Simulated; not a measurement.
Nudged elastic band run: H8OW

input.yaml

```yaml
crystal:
  periodic: [false, false, false]
  atoms:
    - { symbol: W, position_ang: [-0.06772, -0.225752, 0.231237] }
    - { symbol: H, position_ang: [0.688484, -0.748164, 1.683063] }
    - { symbol: H, position_ang: [1.587019, -0.385424, 0.019044] }
    - { symbol: H, position_ang: [0.734444, 0.698152, -0.914369] }
    - { symbol: H, position_ang: [-0.888171, 1.256881, -0.051015] }
    - { symbol: H, position_ang: [-1.160756, -1.487932, -0.236269] }
    - { symbol: H, position_ang: [0.374613, -1.073242, -1.148489] }
    - { symbol: O, position_ang: [0.723192, 1.577413, 1.598016] }
    - { symbol: H, position_ang: [0.817073, 2.388514, 1.077992] }
    - { symbol: H, position_ang: [1.598322, 1.375754, 1.959189] }
basis:
  gaussian: { orbitals: def2-SVP }
hamiltonian:
  xc: b3lyp
  dispersion: d4
neb:
  order_check: false
  images: 7
  f_tol: 0.05
  max_iterations: 60
  final_atoms:
    - { symbol: W, position_ang: [0.19066873, 0.30703451, -0.40798719] }
    - { symbol: H, position_ang: [0.16868458, 0.65147675, 2.881497] }
    - { symbol: H, position_ang: [1.09652425, -0.7376929, 0.51702397] }
    - { symbol: H, position_ang: [-1.25581679, 0.95330597, 0.23810066] }
    - { symbol: H, position_ang: [-0.62140913, -0.67988221, 0.69923402] }
    - { symbol: H, position_ang: [0.24643466, -1.31934179, -0.86613289] }
    - { symbol: H, position_ang: [0.02663375, -0.00049478, -2.08084138] }
    - { symbol: O, position_ang: [1.63300012, 1.47691642, -0.13395359] }
    - { symbol: H, position_ang: [2.4516179, 1.38501517, 0.3711314] }
    - { symbol: H, position_ang: [0.47016191, 1.33986286, 3.000327] }
  initial_path:
    images:
      - { positions_ang: [[-0.06772, -0.225752, 0.231237], [0.688484, -0.748164, 1.683063], [1.587019, -0.385424, 0.019044], [0.734444, 0.698152, -0.914369], [-0.888171, 1.256881, -0.051015], [-1.160756, -1.487932, -0.236269], [0.374613, -1.073242, -1.148489], [0.723192, 1.577413, 1.598016], [0.817073, 2.388514, 1.077992], [1.598322, 1.375754, 1.959189]] }
      - { positions_ang: [[-0.04769675, -0.17734594, 0.17703793], [0.44922603, -0.44569969, 1.76353457], [1.61360971, -0.35169267, 0.09074726], [0.62380267, 0.92958295, -0.77501349], [-1.0832872, 0.98922155, -0.10750515], [-0.93735016, -1.53798183, -0.08074465], [0.34240855, -0.91554461, -1.27124385], [0.94350599, 1.53953797, 1.35149067], [1.15603426, 2.04725947, 1.14433186], [1.3462469, 1.2988628, 1.92576386]] }
      - { positions_ang: [[-0.02767349, -0.12893988, 0.12283886], [0.20996805, -0.14323538, 1.84400613], [1.64020042, -0.31796135, 0.16245052], [0.51316134, 1.1610139, -0.63565798], [-1.2784034, 0.7215621, -0.1639953], [-0.71394433, -1.58803165, 0.0747797], [0.31020411, -0.75784722, -1.39399871], [1.16381998, 1.50166295, 1.10496534], [1.49499552, 1.70600494, 1.21067172], [1.0941718, 1.22197159, 1.89233872]] }
      - { positions_ang: [[-0.00765024, -0.08053381, 0.06863979], [-0.02928992, 0.15922894, 1.9244777], [1.66679113, -0.28423002, 0.23415378], [0.40252001, 1.39244485, -0.49630247], [-1.47351961, 0.45390264, -0.22048545], [-0.49053849, -1.63808148, 0.23030405], [0.27799966, -0.60014984, -1.51675356], [1.38413398, 1.46378792, 0.85844002], [1.83395678, 1.36475041, 1.27701158], [0.8420967, 1.14508039, 1.85891358]] }
      - { positions_ang: [[0.01237301, -0.03212775, 0.01444072], [-0.26854789, 0.46169325, 2.00494926], [1.69338183, -0.2504987, 0.30585704], [0.29187868, 1.6238758, -0.35694696], [-1.66863581, 0.18624319, -0.2769756], [-0.26713265, -1.68813131, 0.38582839], [0.24579521, -0.44245245, -1.63950841], [1.60444797, 1.4259129, 0.61191469], [2.17291804, 1.02349588, 1.34335144], [0.59002161, 1.06818918, 1.82548844]] }
      - { positions_ang: [[0.05694694, 0.05266281, -0.09116626], [-0.15923977, 0.50913912, 2.2240862], [1.54416744, -0.37229725, 0.35864877], [-0.09504519, 1.45623335, -0.20818506], [-1.40682914, -0.03028816, -0.0329232], [-0.13874082, -1.59593393, 0.07283807], [0.19100485, -0.33196303, -1.74984165], [1.61158601, 1.43866378, 0.42544762], [2.24259301, 1.1138757, 1.10029643], [0.56005668, 1.1361076, 2.11919808]] }
      - { positions_ang: [[0.10152087, 0.13745338, -0.19677324], [-0.04993165, 0.556585, 2.44322313], [1.39495304, -0.4940958, 0.41144051], [-0.48196906, 1.28859089, -0.05942315], [-1.14502247, -0.24681951, 0.21112921], [-0.010349, -1.50373655, -0.24015225], [0.13621448, -0.22147362, -1.8601749], [1.61872405, 1.45141466, 0.23898055], [2.31226797, 1.20425553, 0.85724142], [0.53009176, 1.20402602, 2.41290772]] }
      - { positions_ang: [[0.1460948, 0.22224394, -0.30238021], [0.05937646, 0.60403087, 2.66236006], [1.24573865, -0.61589435, 0.46423224], [-0.86889292, 1.12094843, 0.08933875], [-0.8832158, -0.46335086, 0.45518162], [0.11804283, -1.41153917, -0.55314257], [0.08142412, -0.1109842, -1.97050814], [1.62586208, 1.46416554, 0.05251348], [2.38194294, 1.29463535, 0.61418641], [0.50012683, 1.27194444, 2.70661736]] }
      - { positions_ang: [[0.19066873, 0.30703451, -0.40798719], [0.16868458, 0.65147675, 2.881497], [1.09652425, -0.7376929, 0.51702397], [-1.25581679, 0.95330597, 0.23810066], [-0.62140913, -0.67988221, 0.69923402], [0.24643466, -1.31934179, -0.86613289], [0.02663375, -0.00049478, -2.08084138], [1.63300012, 1.47691642, -0.13395359], [2.4516179, 1.38501517, 0.3711314], [0.47016191, 1.33986286, 3.000327]] }
```

Launched with:

```bash
$ dft run input.yaml --threads 1 --pin off --max-ram 2048MiB --backend cpu --events-out ev --progress --plain --runs-dir out
```

Output, in part (warnings, iteration lines):

```
NEB end point (image 0): max|allowed force component| = 2.134e-2 eV/Å (the criterion of neb.relax_end_points is 1.000e-2)
NEB end point (image 8): max|allowed force component| = 2.528e-2 eV/Å (the criterion of neb.relax_end_points is 1.000e-2)
NEB iter   1: max|band force component| = 2.899e2 eV/Å  barrier→ = 50.9434 eV  barrier← = 51.6652 eV  Δτ_max = 0.2000 Å  (373 SCF iters)
NEB iter   2: max|band force component| = 6.107e1 eV/Å  barrier→ = 11.4527 eV  barrier← = 12.1745 eV  Δτ_max = 0.2000 Å  (274 SCF iters)
NEB iter   3: max|band force component| = 4.451e1 eV/Å  barrier→ = 7.1657 eV  barrier← = 7.8875 eV  Δτ_max = 0.2000 Å  (253 SCF iters)
NEB iter   4: max|band force component| = 1.997e1 eV/Å  barrier→ = 2.8411 eV  barrier← = 3.5629 eV  Δτ_max = 0.2000 Å  (243 SCF iters)
NEB iter   5: max|band force component| = 9.022e0 eV/Å  barrier→ = 2.2145 eV  barrier← = 2.9363 eV  Δτ_max = 0.2000 Å  (243 SCF iters)
NEB iter   6: max|band force component| = 7.455e0 eV/Å  barrier→ = 2.2214 eV  barrier← = 2.9432 eV  Δτ_max = 0.1035 Å  (246 SCF iters)
NEB iter   7: max|band force component| = 5.112e0 eV/Å  barrier→ = 1.3850 eV  barrier← = 2.1068 eV  Δτ_max = 0.1025 Å  (237 SCF iters)
NEB iter   8: max|band force component| = 2.645e0 eV/Å  barrier→ = 1.2070 eV  barrier← = 1.9288 eV  Δτ_max = 0.1026 Å  (228 SCF iters)
NEB iter   9: max|band force component| = 1.645e0 eV/Å  barrier→ = 1.0425 eV  barrier← = 1.7643 eV  Δτ_max = 0.1012 Å  (230 SCF iters)
NEB iter  10: max|band force component| = 1.258e0 eV/Å  barrier→ = 0.9211 eV  barrier← = 1.6429 eV  Δτ_max = 0.1008 Å  (234 SCF iters)
NEB iter  11: max|band force component| = 1.632e0 eV/Å  barrier→ = 0.8781 eV  barrier← = 1.5999 eV  Δτ_max = 0.0502 Å  (226 SCF iters)
NEB iter  12: max|band force component| = 1.463e0 eV/Å  barrier→ = 0.8505 eV  barrier← = 1.5723 eV  Δτ_max = 0.0506 Å  (217 SCF iters)
NEB iter  13: max|band force component| = 7.442e-1 eV/Å  barrier→ = 0.8432 eV  barrier← = 1.5650 eV  Δτ_max = 0.0503 Å  (218 SCF iters)
NEB iter  14: max|band force component| = 6.917e-1 eV/Å  barrier→ = 0.8883 eV  barrier← = 1.6101 eV  Δτ_max = 0.0498 Å  (214 SCF iters)
NEB iter  15: max|band force component| = 6.944e-1 eV/Å  barrier→ = 0.9349 eV  barrier← = 1.6567 eV  Δτ_max = 0.0503 Å  (220 SCF iters)
NEB iter  16: max|band force component| = 6.054e-1 eV/Å  barrier→ = 0.9688 eV  barrier← = 1.6907 eV  Δτ_max = 0.0503 Å  (219 SCF iters)
NEB iter  17: max|band force component| = 6.579e-1 eV/Å  barrier→ = 0.9881 eV  barrier← = 1.7099 eV  Δτ_max = 0.0249 Å  (221 SCF iters)
NEB iter  18: max|band force component| = 7.917e-1 eV/Å  barrier→ = 0.9948 eV  barrier← = 1.7166 eV  Δτ_max = 0.0251 Å  (208 SCF iters)
NEB iter  19: max|band force component| = 7.587e-1 eV/Å  barrier→ = 1.0042 eV  barrier← = 1.7260 eV  Δτ_max = 0.0505 Å  (210 SCF iters)
NEB iter  20: max|band force component| = 6.890e-1 eV/Å  barrier→ = 1.0137 eV  barrier← = 1.7355 eV  Δτ_max = 0.1025 Å  (223 SCF iters)
NEB iter  21: max|band force component| = 8.330e-1 eV/Å  barrier→ = 1.0061 eV  barrier← = 1.7279 eV  Δτ_max = 0.2000 Å  (237 SCF iters)
NEB iter  22: max|band force component| = 1.771e0 eV/Å  barrier→ = 0.6565 eV  barrier← = 1.3783 eV  Δτ_max = 0.1027 Å  (233 SCF iters)
NEB iter  23: max|band force component| = 2.246e0 eV/Å  barrier→ = 0.7499 eV  barrier← = 1.4717 eV  Δτ_max = 0.0505 Å  (225 SCF iters)
NEB iter  24: max|band force component| = 1.540e0 eV/Å  barrier→ = 0.8389 eV  barrier← = 1.5607 eV  Δτ_max = 0.0508 Å  (223 SCF iters)
NEB iter  25: max|band force component| = 1.044e0 eV/Å  barrier→ = 0.9103 eV  barrier← = 1.6321 eV  Δτ_max = 0.1023 Å  (228 SCF iters)
NEB iter  26: max|band force component| = 1.048e0 eV/Å  barrier→ = 0.9508 eV  barrier← = 1.6726 eV  Δτ_max = 0.1024 Å  (236 SCF iters)
NEB iter  27: max|band force component| = 1.005e0 eV/Å  barrier→ = 0.7990 eV  barrier← = 1.5208 eV  Δτ_max = 0.1019 Å  (225 SCF iters)
NEB iter  28: max|band force component| = 7.405e-1 eV/Å  barrier→ = 0.6377 eV  barrier← = 1.3595 eV  Δτ_max = 0.1008 Å  (223 SCF iters)
NEB iter  29: max|band force component| = 7.004e-1 eV/Å  barrier→ = 0.5374 eV  barrier← = 1.2592 eV  Δτ_max = 0.1000 Å  (224 SCF iters)
NEB iter  30: max|band force component| = 8.723e-1 eV/Å  barrier→ = 0.4281 eV  barrier← = 1.1499 eV  Δτ_max = 0.0504 Å  (221 SCF iters)
NEB iter  31: max|band force component| = 7.102e-1 eV/Å  barrier→ = 0.3685 eV  barrier← = 1.0903 eV  Δτ_max = 0.0508 Å  (215 SCF iters)
NEB iter  32: max|band force component| = 7.351e-1 eV/Å  barrier→ = 0.3187 eV  barrier← = 1.0405 eV  Δτ_max = 0.1018 Å  (213 SCF iters)
NEB iter  33: max|band force component| = 1.048e0 eV/Å  barrier→ = 0.2531 eV  barrier← = 0.9749 eV  Δτ_max = 0.2000 Å  (214 SCF iters)
NEB iter  34: max|band force component| = 9.533e-1 eV/Å  barrier→ = 0.1367 eV  barrier← = 0.8585 eV  Δτ_max = 0.2000 Å  (223 SCF iters)
NEB iter  35: max|band force component| = 7.256e-1 eV/Å  barrier→ = 0.1616 eV  barrier← = 0.8834 eV  Δτ_max = 0.2000 Å  (214 SCF iters)
NEB iter  36: max|band force component| = 5.297e-1 eV/Å  barrier→ = 0.1574 eV  barrier← = 0.8792 eV  Δτ_max = 0.1998 Å  (215 SCF iters)
NEB iter  37: max|band force component| = 6.754e-1 eV/Å  barrier→ = 0.1311 eV  barrier← = 0.8529 eV  Δτ_max = 0.1005 Å  (214 SCF iters)
NEB iter  38: max|band force component| = 7.240e-1 eV/Å  barrier→ = 0.1827 eV  barrier← = 0.9045 eV  Δτ_max = 0.1016 Å  (215 SCF iters)
NEB iter  39: max|band force component| = 9.919e-1 eV/Å  barrier→ = 0.2651 eV  barrier← = 0.9869 eV  Δτ_max = 0.0994 Å  (215 SCF iters)
NEB iter  40: max|band force component| = 1.099e0 eV/Å  barrier→ = 0.4290 eV  barrier← = 1.1508 eV  Δτ_max = 0.2000 Å  (207 SCF iters)
NEB iter  41: max|band force component| = 1.335e0 eV/Å  barrier→ = 0.8261 eV  barrier← = 1.5479 eV  Δτ_max = 0.2000 Å  (220 SCF iters)
NEB iter  42: max|band force component| = 1.171e0 eV/Å  barrier→ = 1.0347 eV  barrier← = 1.7565 eV  Δτ_max = 0.2000 Å  (214 SCF iters)
NEB iter  43: max|band force component| = 1.161e0 eV/Å  barrier→ = 1.0996 eV  barrier← = 1.8214 eV  Δτ_max = 0.1991 Å  (215 SCF iters)
NEB iter  44: max|band force component| = 1.243e0 eV/Å  barrier→ = 1.1206 eV  barrier← = 1.8424 eV  Δτ_max = 0.1005 Å  (212 SCF iters)
NEB iter  45: max|band force component| = 1.018e0 eV/Å  barrier→ = 1.0501 eV  barrier← = 1.7719 eV  Δτ_max = 0.2000 Å  (212 SCF iters)
NEB iter  46: max|band force component| = 1.058e0 eV/Å  barrier→ = 1.0469 eV  barrier← = 1.7687 eV  Δτ_max = 0.2000 Å  (222 SCF iters)
NEB iter  47: max|band force component| = 1.175e0 eV/Å  barrier→ = 1.0405 eV  barrier← = 1.7623 eV  Δτ_max = 0.2000 Å  (213 SCF iters)
NEB iter  48: max|band force component| = 1.204e0 eV/Å  barrier→ = 1.1145 eV  barrier← = 1.8363 eV  Δτ_max = 0.2000 Å  (209 SCF iters)
NEB iter  49: max|band force component| = 1.093e0 eV/Å  barrier→ = 1.1546 eV  barrier← = 1.8764 eV  Δτ_max = 0.2000 Å  (210 SCF iters)
NEB iter  50: max|band force component| = 1.156e0 eV/Å  barrier→ = 1.0488 eV  barrier← = 1.7706 eV  Δτ_max = 0.1986 Å  (211 SCF iters)
NEB iter  51: max|band force component| = 1.420e0 eV/Å  barrier→ = 0.8284 eV  barrier← = 1.5502 eV  Δτ_max = 0.1008 Å  (216 SCF iters)
NEB iter  52: max|band force component| = 1.470e0 eV/Å  barrier→ = 0.6241 eV  barrier← = 1.3459 eV  Δτ_max = 0.0505 Å  (208 SCF iters)
NEB iter  53: max|band force component| = 1.346e0 eV/Å  barrier→ = 0.5308 eV  barrier← = 1.2526 eV  Δτ_max = 0.0505 Å  (209 SCF iters)
NEB iter  54: max|band force component| = 1.367e0 eV/Å  barrier→ = 0.4944 eV  barrier← = 1.2162 eV  Δτ_max = 0.0504 Å  (208 SCF iters)
NEB iter  55: max|band force component| = 1.189e0 eV/Å  barrier→ = 0.4739 eV  barrier← = 1.1957 eV  Δτ_max = 0.1016 Å  (206 SCF iters)
NEB iter  56: max|band force component| = 1.245e0 eV/Å  barrier→ = 0.4572 eV  barrier← = 1.1790 eV  Δτ_max = 0.2000 Å  (211 SCF iters)
NEB iter  57: max|band force component| = 1.557e0 eV/Å  barrier→ = 0.6027 eV  barrier← = 1.3245 eV  Δτ_max = 0.2000 Å  (218 SCF iters)
NEB iter  58: max|band force component| = 2.084e0 eV/Å  barrier→ = 1.2727 eV  barrier← = 1.9946 eV  Δτ_max = 0.2000 Å  (223 SCF iters)
NEB iter  59: max|band force component| = 1.901e0 eV/Å  barrier→ = 1.9562 eV  barrier← = 2.6780 eV  Δτ_max = 0.2000 Å  (220 SCF iters)
NEB iter  60: max|band force component| = 2.475e0 eV/Å  barrier→ = 3.0220 eV  barrier← = 3.7438 eV  Δτ_max = 0.2000 Å  (218 SCF iters)
Error: NEB band did not converge after 60 iterations: max|band force component| = 2.47e0 eV/Å (threshold 5.0e-2); raise `neb.max_iterations` in a new run, which can start from the last band evaluated (`neb.initial_path`, with `crystal.atoms` and `neb.final_atoms` set to its first and last images), …
```

The run ended unconverged. The band didn't meet its force threshold, so its energies are provisional: the largest band force was still 2.47 eV/Å, and over the last iterations the top moved between 1.27 and 3.02 eV. Neighbouring images lie up to 3.0 Å apart, so the band is torn or far too coarse. Inner images lie below an end point, which means an intermediate or an end that isn't the lowest structure nearby. The orbitals stay closed-shell, which can raise the energy where a bond breaks towards radicals; this wasn't checked here.

Final band (atoms are numbered from 1 in the order of the input):

```tsv
image	path coordinate (Å)	energy (eV)	W1–H2 (Å)	O8–H10 (Å)	H2–H10 (Å)
0	0.00	0.00	1.72	0.97	2.33
1	2.99	3.02	1.68	0.98	1.78
2	5.50	0.83	1.68	0.97	2.78
3	7.93	0.76	1.71	0.97	3.26
4	10.36	0.39	2.15	1.75	0.82
5	12.80	-0.91	2.94	2.39	0.76
6	15.23	-0.99	3.95	5.09	0.76
7	17.66	-0.70	3.90	4.89	0.76
8	20.09	-0.72	3.31	3.35	0.76
```

Run time: 15 min on 1 thread of Intel(R) Xeon(R) 6975P-C (Granite Rapids), on a shared host, peak memory 0.19 GiB.
